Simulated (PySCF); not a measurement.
From computed data to an observable: chemical shift, span and skew from a shielding tensor

Ga2(mu-NH2)2(H)4 (Ga₂H₈N₂), SMILES [NH2][GaH2].[NH2][GaH2] (of the two monomers; the molecule is their bridged dimer), neutral, multiplicity 1. Atoms are numbered in the order given.

```xyz
12

Ga     0.0000     0.0000     1.4814
Ga     0.0000     0.0000    -1.4814
N      0.0000    -1.3853     0.0000
H     -0.8193    -1.9981     0.0000
H      0.8193    -1.9981     0.0000
H      1.3968     0.0000     2.1963
H     -1.3968     0.0000     2.1963
N      0.0000     1.3853     0.0000
H     -0.8193     1.9981     0.0000
H      0.8193     1.9981     0.0000
H      1.3968     0.0000    -2.1963
H     -1.3968     0.0000    -2.1963
```
Charge 0, spin multiplicity 1.

Geometry optimised at TPSSh-D3(BJ)/def2-SVP. The isomer is the one that the SMILES or the coordinates give; other isomers of the formula were not compared.

GIAO shieldings from HF/pcSseg-1 (PySCF), non-relativistic, no solvent. The symmetric part of the tensor of N3 has the principal values 242.5, 253.4, 266.3 ppm. The same nucleus in NH3 has σ = 267.3 ppm at this level (PySCF, at its B3LYP-D3(BJ)/def2-TZVP geometry).

Problem. Work out the isotropic shielding, the ¹⁵N shift against NH3, the span and the skew.

Solution. 
σ(iso) = (σ11 + σ22 + σ33)/3 = 254.1 ppm. δ = σ(ref) − σ(iso) = 267.3 − (254.1) = 13.2 ppm.
Span Ω = σ33 − σ11 = 23.8 ppm. Skew κ = 3(σ(iso) − σ22)/Ω = 0.08. Tumbling in solution averages the tensor to δ; in a static solid the shielding alone would spread this spin-1/2 line over Ω.
